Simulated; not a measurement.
Program: an electronic-structure code.

Input:

```yaml
accuracy: low
crystal:
  lattice:
    - [0.0, 5.43, 5.43]
    - [5.43, 0.0, 5.43]
    - [5.43, 5.43, 0.0]
  atoms:
    - { symbol: Si, position: [0.00061081, -0.01665043, -0.00660088] }
    - { symbol: Si, position: [0.11079955, 0.11812276, 0.11407352] }
    - { symbol: Si, position: [0.01383167, -0.00404599, 0.49606508] }
    - { symbol: Si, position: [0.14075015, 0.10597775, 0.6057454] }
    - { symbol: Si, position: [-2.612e-05, 0.48144978, -0.03262027] }
    - { symbol: Si, position: [0.10640952, 0.61114364, 0.10939922] }
    - { symbol: Si, position: [-0.0050779, 0.52295367, 0.47149179] }
    - { symbol: Si, position: [0.12177623, 0.61733912, 0.61162586] }
    - { symbol: Si, position: [0.49593523, -0.00990822, -0.0002988] }
    - { symbol: Si, position: [0.63622758, 0.09633962, 0.14751716] }
    - { symbol: Si, position: [0.52375502, 0.00536366, 0.51959151] }
    - { symbol: Si, position: [0.63111363, 0.15224328, 0.63980706] }
    - { symbol: Si, position: [0.47817339, 0.47594624, 0.02951252] }
    - { symbol: Si, position: [0.58617482, 0.61336115, 0.14975722] }
    - { symbol: Si, position: [0.49438305, 0.51823984, 0.48964487] }
    - { symbol: Si, position: [0.60012169, 0.64514286, 0.64697117] }
    - { symbol: Cu, position: [0.84211758, 0.34674248, 0.82029184] }
total_charge: 1
basis:
  ecutwfc: 420.0
kpoints:
  mp_grid: { grid: [2, 2, 2] }
hamiltonian:
  xc: pbesol
  pseudopotentials: { kind: paw, paw: { folder: soft_1 } }
scf:
  occupations: { method: fermi_dirac, width: 0.05 }
  lower_state_search: "off"
  max_iter: 98
md:
  timestep: 2
  n_steps: 25
  ensemble: nvt_langevin
  temperature: 840.0
  initial_velocities: maxwell_boltzmann
  seed: 610217
  friction: 0.05
  pressure: 1.0
```

Run as:

```bash
$ dft run input.yaml --threads 1 --pin off --max-ram 3072MiB --backend cpu --events-out ev --progress --plain --runs-dir out
```

Question: Does this input run?

Answer: The input was rejected before any iteration.

```
Error: invalid value for `md.pressure`: only applies to ensemble: npt_langevin — drop it or switch ensemble
```

Cost: the PBEsol dynamics run behind this (17 atoms in its input) lasted 0.03 s of wall time on one thread of Intel Xeon Platinum 8259CL (Skylake/Cascade Lake). The host was shared, and the program was a development build.
